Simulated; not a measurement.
Consider the isomerisation: `C[C](=N)[AlH2]` → `CC#[N+][AlH3-]`.

Isolated molecules relaxed with PBE0-D4/def2-TZVP; ΔE leaves out vibrations. CBS: MP2 limit from def2 TZ/QZ plus the TZ coupled-cluster correction, frozen cores. Functionals use def2-TZVPP. HSE06 is defined as in plane-wave codes. Each species was taken in one conformer, which may not be the lowest.

**Question.** Is it downhill or uphill in electronic energy at CCSD(T)/CBS, and by how much? (Estimate.)

**Answer.** The program gave: Downhill: ΔE = -59.6 kJ/mol.

**Question.** What do these levels give: LDA (SPW92), HSE06-D4, ωB97X-V, HSE06, LC-ωPBE, CCSD(T)/def2-TZVPP? (An estimate is asked.)

**Answer.** The program gave: LDA (SPW92) -36.5, HSE06-D4 -46.5, ωB97X-V -55.8, HSE06 -48.1, LC-ωPBE -54.8, CCSD(T)/def2-TZVPP -65.9 kJ/mol.

Largest T1 diagnostic among the species: 0.012.

From r2SCAN to r2SCAN0 (25 % exact exchange), in def2-TZVPP and without D4, ΔE moves by +3.2 kJ/mol. In def2-TZVPP, CCSD(T) changes the Hartree–Fock value by +22.2 kJ/mol (the triples alone add +2.6 kJ/mol) and MP2 changes it by +15.4 kJ/mol.

Wall times of runs on species here (10 atoms): PBE0-D4/def2-TZVPP single point (2 runs), 2.4 to 3.5 s each; PBE0-D4/def2-TZVP vibrational analysis (2 runs), 1.7 to 2.7 min each. They ran on 2 threads of AMD EPYC 7R13 or Arm Neoverse V1. The hosts were shared, so the times are rough. The program was a development build.
